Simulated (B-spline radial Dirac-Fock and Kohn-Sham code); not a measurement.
How core holes in Rn⁺ decay

System: radon as Rn⁺, configuration [Xe] 4f14 5d10 6s2 6p5.

Level of theory: independent-particle radiative and Coulomb Auger rates from relativistic LDA hole-state orbitals, with Dirac-Fock energies; an atomic code on a B-spline grid.

Partial widths are in eV. Coster-Kronig decay leaves a hole in the same principal shell; its rates are the weakest part of the model, often 1.5 to 2.5 times too large and more for N holes. Holes without an open Auger channel, or with an unreliable SCF state, are not listed.

```
hole  radiative  Auger  Coster-Kronig  total  fluorescence yield  lifetime (fs)
   K       69.1   1.85              0   71.0               0.974        0.00928
  L1       1.74   2.14           11.2   15.1               0.115         0.0437
  L2       3.01   3.03          0.808   6.85               0.439         0.0961
  L3       2.59   4.24              0   6.84               0.380         0.0963
  M1     0.0749   1.45           17.6   19.2             0.00391         0.0343
  M2     0.0828   1.55           12.2   13.8             0.00599         0.0476
  M3     0.0904   2.06           9.24   11.4             0.00793         0.0578
  M4      0.114   2.80          0.180   3.09              0.0368          0.213
  M5      0.106   2.96              0   3.07              0.0345          0.214
  N1    0.00358  0.314           13.4   13.7            0.000262         0.0481
  N2    0.00491  0.337           12.9   13.3            0.000369         0.0496
  N3    0.00337  0.373           9.08   9.46            0.000357         0.0696
  N4    0.00278  0.485           6.12   6.61            0.000421         0.0996
  N5    0.00225  0.552           5.66   6.21            0.000363          0.106
  N6   4.91e-05  0.127              0  0.127            0.000388           5.19
  N7   4.50e-05  0.124              0  0.124            0.000362           5.30
```

Values without a named source are computed, but for edge energies of neutral atoms, which are taken from tables.
